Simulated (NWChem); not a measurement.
AlNH4OF2; SMILES of its parts N.[OH][Al]([F])[F]

```xyz
9

Al    -0.0528     0.0869     0.2395
F      1.2431    -0.6844     1.0026
F     -1.5730    -0.4223     0.7748
O      0.1433     1.7149    -0.3125
H      0.1597     2.4684     0.2950
N      0.0199    -0.7364    -1.5986
H     -0.8487    -1.2360    -1.8334
H      0.8087    -1.3899    -1.6988
H      0.1461     0.0378    -2.2673
```
Atoms are numbered in this order, from 1.

Computed with NWChem. The geometry was optimised at PBE-D3(BJ)/def2-SVP. Atomic charges in e: unrestrained fits to the electrostatic potential beside Mulliken populations; buried atoms are poorly determined by the fit.

Q: Estimate the computed values for B3LYP/def2-SVP. Quantities: ESP Al1; Mulliken Al1; ESP F2; Mulliken F2; ESP F3; Mulliken F3; ESP O4; Mulliken O4; ESP N6; Mulliken N6; relative RMS misfit of the potential (%).

A: The ESP Al1 comes out as 1.18. The Mulliken Al1 is 0.90 and the ESP F2 is -0.52. The Mulliken F2 is -0.43, the ESP F3 is -0.52 and the Mulliken F3 is -0.43. The ESP O4 is -0.88 and the Mulliken O4 is -0.51. The ESP N6 comes out as -0.50 and the Mulliken N6 comes out as -0.22. The relative RMS misfit of the potential (%) is 9.
